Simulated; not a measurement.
A nudged elastic band was laid between two geometries of C2H8BGeN (13 atoms, charge 0, multiplicity 1).

Theory: RKS PBE-D4/def2-SVP.

| Quantity | Value |
| --- | --- |
| movable images | 5 |
| climbing image | yes |
| spring | 5.0 eV/Å² |
| optimiser | quadratic models (default) |
| start path | IDPP |
| force threshold | 0.03 eV/Å |
| iteration limit | 60 |
| end points | relaxed |

Image 0:

```xyz
13
Properties=species:S:1:pos:R:3
C -1.113 1.197 -0.344
C -0.102 0.126 -0.079
N -0.036 -0.528 1.264
B 0.025 -1.443 -0.040
Ge 1.671 -0.504 -0.787
H -1.195 1.363 -1.436
H -0.846 2.174 0.117
H -2.130 0.914 0.016
H 0.741 -0.328 1.915
H -0.934 -0.574 1.765
H -0.670 -2.425 -0.168
H 2.851 0.071 0.060
H 1.759 -0.077 -2.270
```

Image 6:

```xyz
13
Properties=species:S:1:pos:R:3
C -1.147 1.178 -0.294
C -0.098 0.135 -0.069
N -0.201 -0.791 1.100
B 0.169 -1.395 -0.328
Ge 1.821 -0.225 -0.546
H -2.179 0.766 -0.191
H -1.062 1.567 -1.328
H -1.055 2.048 0.392
H 0.431 -0.693 1.912
H -1.163 -0.995 1.405
H -0.397 -2.364 -0.781
H 2.778 0.215 0.608
H 2.123 0.520 -1.866
```

Question: What changes between the two ends?

Answer: No bond is made or broken. The dihedral H8–C1–C2–Ge5 goes from 156 to -81°. The two ends are copies of one structure, up to a mirror image or an exchange of like atoms.

Question: Give the energies along the band, and the barrier.

Answer: The run converged. The highest image is number 3 of 0 to 6, 2.8 kcal/mol above the ends, which have the same energy within 2 meV. A vibrational analysis at the climbing image gives one clearly imaginary mode, 220i cm⁻¹: a first-order saddle point.

```
image  path coordinate (Å)  energy (kcal/mol)  dihedral H8–C1–C2–Ge5 (°)
    0                 0.00                0.0                        156
    1                 0.59                0.7                        176
    2                 1.18                2.1                       -163
    3                 1.77                2.8                       -143
    4                 2.37                2.1                       -122
    5                 2.96                0.7                       -101
    6                 3.56                0.0                        -81
```

Question: What is the geometry of the highest image?

Answer: 
```xyz
13
Properties=species:S:1:pos:R:3:forces:R:3
C -1.148 1.180 -0.336 0.00 -0.01 0.00
C -0.097 0.130 -0.073 -0.02 0.01 -0.01
N -0.187 -0.756 1.128 0.01 0.00 0.02
B 0.161 -1.412 -0.280 0.00 -0.01 -0.01
Ge 1.815 -0.263 -0.566 0.01 0.00 0.02
H -1.841 0.891 -1.154 0.00 0.00 0.00
H -0.701 2.157 -0.609 0.00 0.00 0.00
H -1.766 1.366 0.569 0.00 0.00 0.00
H 0.457 -0.632 1.928 0.00 0.00 -0.01
H -1.142 -0.956 1.454 0.00 0.00 -0.01
H -0.421 -2.390 -0.691 0.00 0.00 0.00
H 2.787 0.216 0.560 0.00 0.00 0.00
H 2.103 0.435 -1.915 -0.01 0.00 0.00
```

Question: What are the harmonic wavenumbers there?

Answer: 220i, 215, 243, 298, 345, 458, 489, 539, 569, 653, 741, 771, 822, 824, 893, 928, 956, 1011, 1023, 1084, 1296, 1339, 1394, 1421, 1554, 1997, 2099, 2584, 2951, 3028, 3047, 3299, 3433 cm⁻¹.

The band took 4 iterations and of the order of 2.4 core-minutes.

Run time: 74 s on 2 threads of Arm Neoverse V1 (shared host), peak memory 0.18 GiB.
